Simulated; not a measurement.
Problem. Valence configurations of the seaborgium ion Sg+ (all share [Rn]). All-electron calculation, Dirac Kohn-Sham, PBE, spin-unpolarised, spherical densities, finite nucleus; open shells are shared between the two j in proportion to 2j + 1; Fermi nuclear charge, rms radius 5.97 fm (estimated from 0.836 A^(1/3) + 0.57 fm). Program: a radial shooting solver on a logarithmic mesh with Libxc functionals. Order these by energy: 5f12 6d5 7s1 7p1; 5f13 6d3 7s2 7p1; 5f13 6d4 7s2; 5f14 6d3 7s2; 5f13.5 6d3 7s2 7p0.5; 5f14 6d3 7s1 7p1; 5f14 6d3 7p2; 5f11 6d6 7s2; 5f12 6d5 7s2; 5f14 6d2 7s2 7p1.

Solution. From the lowest, in eV above it: 5f14 6d3 7s2 0.000; 5f14 6d2 7s2 7p1 5.339; 5f14 6d3 7s1 7p1 7.159; 5f14 6d3 7p2 14.592; 5f13.5 6d3 7s2 7p0.5 16.577; 5f13 6d4 7s2 28.725; 5f13 6d3 7s2 7p1 35.159; 5f12 6d5 7s2 61.972; 5f12 6d5 7s1 7p1 69.792; 5f11 6d6 7s2 99.807. NIST lists [Rn] 5f14 6d3 7s2 as the ground configuration; this level of theory agrees among the configurations tried. The energies are those of spherical spin-averaged densities, not of single terms.

Time and hardware: 10 timed runs behind this needed 0.21 to 0.24 s of wall time each (median 0.23 s), on one thread (processor not recorded).
